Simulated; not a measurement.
The same path of CH5ClOSiTe (10 atoms, charge 0, multiplicity 1) was run twice with different band settings. Lost on the way: Si2–H7. Made: O1–H7.

These are results of RKS PBE-D4/def2-SVP, not measurements.

Relaxed end points:

```xyz
10
Properties=species:S:1:pos:R:3
O 0.428 0.964 1.658
Si 0.526 -0.450 0.775
Cl 0.144 -2.016 2.085
C -0.776 -0.460 -0.586
Te -0.705 1.431 -1.702
H 0.127 1.709 1.096
H 1.890 -0.679 0.196
H -0.684 -1.303 -1.299
H -1.793 -0.483 -0.145
H 0.926 1.236 -2.075
```

```xyz
10
Properties=species:S:1:pos:R:3
O 0.980 0.801 1.164
Si 0.903 -1.074 0.329
Cl -0.121 -1.699 2.168
C -0.728 -0.579 -0.658
Te -0.410 1.272 -1.789
H 0.327 0.730 1.900
H 0.583 1.425 0.475
H -1.015 -1.368 -1.383
H -1.601 -0.372 -0.002
H 1.164 0.813 -2.202
```

Common settings: spring 5.0 eV/Å²; optimiser quadratic models (default); start path through a guess of the saddle point; force threshold 0.05 eV/Å; iteration limit 60; end points relaxed.

| run | movable images | climbing image |
| --- | --- | --- |
| 1 | 7 | yes |
| 2 | 4 | no |

Problem. What does each run give, and how far can it be trusted?

Solution. Run 1: converged after 17 iterations, highest image 2.775 eV above the first end. The profile has 2 maxima (images 5, 7) with wells between them (image 6): this band takes more than one step, which may be the mechanism or a detour left from its start path. A vibrational analysis at the climbing image gives one clearly imaginary mode, 1293i cm⁻¹: a first-order saddle point.
Run 2: not converged after 60 iterations, highest image 2.468 eV above the first end. The band didn't meet its force threshold, so its energies are provisional: the largest band force was still 1.17 eV/Å, and over the last iterations the top moved between 2.47 and 3.26 eV. Neighbouring images lie up to 2.5 Å apart, so the band is torn or far too coarse. Inner images lie below an end point, which means an intermediate or an end that isn't the lowest structure nearby.
The orbitals stay closed-shell, which can raise the energy where a bond breaks towards radicals; this wasn't checked here.

Time and hardware: 5 timed runs behind this (1 unconverged or failed) lasted 46 s to 8.2 min of wall time each (median 1.8 min), on 2 threads of Arm Neoverse V2. Among them: PBE-D4/def2-SVP relaxation (2 runs, 10 atoms), 46 s to 1.8 min each; PBE-D4/def2-SVP vibrational analysis, 78 s; PBE-D4/def2-SVP path search (10 atoms), 4.5 min. Launch command: `dft run input.yaml --threads 2 --pin off --max-ram 3072MiB --backend cpu --events-out ev --progress --plain --runs-dir out`. This isn't a like-for-like benchmark. The hosts were shared with other jobs. The program was a development build.
